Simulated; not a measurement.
A nudged elastic band was laid between two geometries of CH₅BN₂O (10 atoms, charge 0, multiplicity 1).

These are results of an electronic-structure code, RKS PBE0-D4/6-31G*, not measurements.

- movable images: 7
- climbing image: yes
- spring: 5.0 eV/Å²
- optimiser: quadratic models (default)
- start path: IDPP
- force threshold: 0.05 eV/Å
- iteration limit: 10
- end points: relaxed

First end point:

```xyz
10
Properties=species:S:1:pos:R:3
N -0.117 1.076 1.542
B -0.504 0.201 0.518
N 0.452 -0.209 -0.488
C 0.198 -1.063 -1.537
O -0.859 -1.598 -1.773
H 0.806 1.467 1.656
H -0.768 1.373 2.250
H -1.621 -0.210 0.469
H 1.404 0.135 -0.460
H 1.093 -1.222 -2.174
```

Last end point:

```xyz
10
Properties=species:S:1:pos:R:3
N -0.117 1.076 1.542
B -0.504 0.200 0.520
N 0.452 -0.209 -0.488
C 0.197 -1.062 -1.537
O -0.860 -1.597 -1.775
H -0.767 1.372 2.251
H 0.805 1.470 1.654
H -1.619 -0.214 0.472
H 1.403 0.135 -0.461
H 1.092 -1.221 -2.174
```

Problem. Which bonds break or form, and what moves?

Solution. No bond is made or broken. The dihedral H7–N1–B2–N3 goes from 180 to 0°. The two ends are copies of one structure, up to a mirror image or an exchange of like atoms.

Problem. What energy profile does the band end with?

Solution. The forces met the threshold. The highest image is number 4 of 0 to 8, 77.2 kJ/mol above the ends, which have the same energy within 2 meV. Another band between the same ends (7 images) ends at a top of the same energy, where a vibrational analysis finds 1 clearly imaginary mode.

```csv
image,path coordinate (Å),energy (kJ/mol),dihedral H7–N1–B2–N3 (°)
0,0.00,0.0,180
1,0.48,5.0,171
2,0.97,32.0,160
3,1.45,64.7,146
4,1.94,77.2,124
5,2.42,64.7,94
6,2.91,31.9,58
7,3.40,4.8,18
8,3.88,0.0,0
```

Problem. What is the geometry of the highest image?

Solution. 
```xyz
10
Properties=species:S:1:pos:R:3
N 0.266 1.039 1.571
B -0.311 0.062 0.633
N 0.352 -0.054 -0.621
C 0.026 -0.881 -1.685
O -0.893 -1.660 -1.708
H 0.494 0.571 2.448
H -0.454 1.710 1.841
H -1.272 -0.625 0.832
H 1.160 0.543 -0.764
H 0.715 -0.755 -2.544
```

Run time: 2.3 min on 1 thread of Intel(R) Xeon(R) 6975P-C (Granite Rapids), on a shared host, peak memory 0.2 GiB.
